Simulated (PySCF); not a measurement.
## 33S chemical shifts

[PySCF 2.14: GFN2-xTB structure; σ from GIAO-PBE0/pcSseg-1; rapidly exchanging positions averaged; one conformer; relativity neglected; no solvent]

Shieldings were converted by a linear fit to measured shifts: 33S: δ = 158.28 − 0.937σ (rms 33.3 ppm, 20 shifts vs sulfate, solution or neat liquid). Occasional misses reach two or three times the rms, and more in compound classes unlike the fitted ones.

Q: Give the 33S shifts of `Cc1pcc(C(C)C)s1`, `Cc1scpc1C(C)C`, `CCCC(=S)N(C)C`.

A: 
| compound | environment | δ (ppm) |
| --- | --- | --- |
| Cc1pcc(C(C)C)s1 | aromatic ring sulfur | 5 |
| Cc1scpc1C(C)C | aromatic ring sulfur | 9 |
| CCCC(=S)N(C)C | thione sulfur | -17 |

Q: Match the shifts 21, -49, -512, -588 ppm to `C=C[C@H]1C[P@](=S)(C=C)C1`, `CC[C@@H](F)S(=O)(=O)Cl`, `C#CC[P@](=S)(C=C)CC`, `CC[C@@H]1[C@@H](F)CS1(=O)=O`.

A: 21: CC[C@@H](F)S(=O)(=O)Cl (sulfonyl sulfur); -49: CC[C@@H]1[C@@H](F)CS1(=O)=O (sulfone sulfur); -512: C=C[C@H]1C[P@](=S)(C=C)C1 (sulfur bonded to P); -588: C#CC[P@](=S)(C=C)CC (sulfur bonded to P).

Cost: 7 timed runs behind this (PBE0/pcSseg-1 NMR shielding; inputs of 14 to 21 atoms) needed 42 s to 2.3 min of wall time each (median 58 s), on one thread of Arm Neoverse N1 or Arm Neoverse V2 (where recorded). Some hosts were shared, so the times are rough.
